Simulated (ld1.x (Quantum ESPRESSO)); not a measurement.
# Cr PAW: all-electron and pseudo phase curves

```json
{
  "Element": "Cr",
  "Generator": "ld1.x (Quantum ESPRESSO) 7.5",
  "Type": "PAW",
  "Functional": "PBEsol",
  "Relativity": "non-relativistic",
  "Frozen core": "[Ar]",
  "Valence charge": "6",
  "Reference configuration": "3d5 4s0.75 4p0.25",
  "Partial waves": "4s (bound): rcut 2.25, rcutus 3.00 bohr; 4s channel at 0.75 Ry: rcut 2.25, rcutus 3.00 bohr; 4p (bound): rcut 3.15, rcutus 4.20 bohr; 4p channel at 3.9 Ry: rcut 3.15, rcutus 4.20 bohr; 3d (bound): rcut 1.10, rcutus 1.40 bohr; 3d channel at 4.95 Ry: rcut 1.10, rcutus 1.40 bohr",
  "Local potential": "all-electron potential smoothed inside 1.60 bohr (lloc = -1)",
  "Core correction": "Bessel-smoothed model core inside 1.00 bohr",
  "Augmentation charge": "BESSEL, radius 0.90 bohr"
}
```

The phase is arctan(r·u′/u) with u = r·R(r), unwrapped; energies in Ry, scanned from -2 to 5 Ry. A pole is an energy at which the radial function vanishes at the test radius. The pseudo phase is shifted by a multiple of π to meet the all-electron one at the reference energy, and phase errors are pseudo minus all-electron; the curves can meet again beyond the range given. Levels narrower than the energy grid can be missing from the lists of poles. Where the grid stepped over a known ghost or core level, its pole and its step of π were put in at the level’s energy.

**Question.** For each channel, where are the poles, and over which energies does the pseudopotential scatter like the atom?

**Answer.**

| channel | radius (bohr) | reference energy (Ry) | poles, all-electron | poles, pseudo | unbroken range about the reference energy with phases within 0.05 rad | phase error 1 Ry above the reference energy (rad) |
| --- | --- | --- | --- | --- | --- | --- |
| s | 4.55 | -0.31 | -0.07, 2.14 | -1.50, -0.07, 2.14 | -1.5 to 3.6 | +0.000 |
| p | 4.55 | -0.09 | 0.36, 2.65 | 0.35, 2.58 | below 0.8 | -0.066 |
| d | 4.55 | -0.25 | -0.23, 1.19, 3.60 | -0.23, 1.19, 3.60 | the whole range | -0.000 |

Note: ghost state, extra bound levels that the all-electron valence spectrum of the same l lacks: s at -20.4 eV. A true bound ghost makes a file unfit for plane-wave use.

Phases in the s channel:

| E (Ry) | all-electron | pseudo |
| --- | --- | --- |
| -2.00 | 1.402 | 4.543 |
| -1.52 | 1.369 | 4.510 |
| -1.04 | 1.303 | 1.303 |
| -0.56 | 0.986 | 0.986 |
| -0.08 | -1.567 | -1.567 |
| 0.40 | -1.857 | -1.857 |
| 0.88 | -3.145 | -3.145 |
| 1.36 | -4.492 | -4.492 |
| 1.84 | -4.660 | -4.660 |
| 2.32 | -4.739 | -4.739 |
| 2.80 | -4.813 | -4.813 |
| 3.28 | -4.959 | -4.961 |
| 3.76 | -6.300 | -6.423 |
| 4.24 | -7.625 | -7.643 |
| 4.72 | -7.762 | -7.772 |

Time and hardware: the calculation behind this took 2.7 s (wall time) on one thread (processor not recorded).
